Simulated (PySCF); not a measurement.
Choosing a molecule for a target property.

All species are isolated and taken at one optimised geometry, non-relativistic unless stated; the electronic structure was computed with PySCF and density fitting.

Dipoles, sizes and rotational constants follow the conformer. The torsions of the flexible species, by atom-mapped SMILES:
- `[O:1]=[C:2]([OH:3])[CH2:4][CH2:5][c:6]1[cH:7][cH:8][cH:9][s:10]1`: O1–C2–C4–C5 32°, C2–C4–C5–C6 67°, C4–C5–C6–C7 -99°, H–O3–C2–O1 0°
- `[CH2:1]=[C:2]([CH3:3])[CH:4]1[CH2:5][SiH2:6][CH2:7]1`: C1–C2–C4–C5 -56°
- `[CH:1]#[C:2][C:3](=[CH2:4])[O:5][SiH3:6]`: C2–C3–O5–Si6 0°
- `[CH3:1][P@:2](=[O:3])([CH2:4][SiH3:5])[C:6]([F:7])([F:8])[F:9]`: C1–P2–C4–Si5 -168°, C1–P2–C6–F7 -49°
- `[CH3:1][CH2:2][C:3]([F:4])([F:5])[Si@@H:6]1[CH2:7][SiH2:8][SiH2:9]1`: C1–C2–C3–F4 179°, C2–C3–Si6–C7 -89°

The conformers of `FC(F)=C(F)[C@@H]1C[C@H](F)CC=N1` aren't listed.

Question: Wanted: HOMO energy between -8.6 eV and -7.3 eV (PBE0/pcSseg-1) and HOMO–LUMO gap below 8 eV (PBE0/pcSseg-1), at GFN2-xTB geometries. Which candidate meets both?
A. `C(F)(F)C#C`
B. `C1C=N[C@@H](C[C@@H]1F)C(=C(F)F)F`
C. `O=C(O)CCc1cccs1`
D. `Cc1ccncc1`
E. `C#CC(=C)O[SiH3]`
F. `C=C(C)C1C[SiH2]C1`
G. `C[P@](=O)(C[SiH3])C(F)(F)F`

Answer: B. Computed values:
```csv
species,HOMO energy,HOMO–LUMO gap
C(F)(F)C#C,-8.97 eV,8.87 eV
C[P@](=O)(C[SiH3])C(F)(F)F,-8.29 eV,8.69 eV
C1C=N[C@@H](C[C@@H]1F)C(=C(F)F)F,-7.41 eV,6.84 eV
Cc1ccncc1,-7.27 eV,6.67 eV
C=C(C)C1C[SiH2]C1,-6.94 eV,7.06 eV
C#CC(=C)O[SiH3],-6.82 eV,6.04 eV
O=C(O)CCc1cccs1,-6.68 eV,6.29 eV
```

Question: Wanted: dipole moment above 3.4 D (PBE0/pcSseg-1) and smallest rotational constant below 1.5 GHz (GFN2-xTB), at GFN2-xTB geometries. Which candidate meets both?
A. `C=C(C)C1C[SiH2]C1`
B. `C[P@](=O)(C[SiH3])C(F)(F)F`
C. `O=C(O)CCc1cccs1`
D. `Cc1ccncc1`
E. `CCC(F)(F)[Si@@H]1C[SiH2][SiH2]1`

Answer: B. Computed values:
```csv
species,dipole moment,smallest rotational constant
C=C(C)C1C[SiH2]C1,0.63 D,1.276 GHz
O=C(O)CCc1cccs1,1.10 D,0.684 GHz
CCC(F)(F)[Si@@H]1C[SiH2][SiH2]1,2.21 D,0.582 GHz
Cc1ccncc1,2.75 D,1.814 GHz
C[P@](=O)(C[SiH3])C(F)(F)F,4.03 D,0.814 GHz
```

Time and hardware: 8 timed runs behind this (PBE0/pcSseg-1 NMR shielding; inputs of 7 to 21 atoms) needed 7.6 s to 1.7 min of wall time each (median 51 s), on one thread of various Arm Neoverse and Intel Xeon processors (where recorded). Some hosts were shared with other jobs.
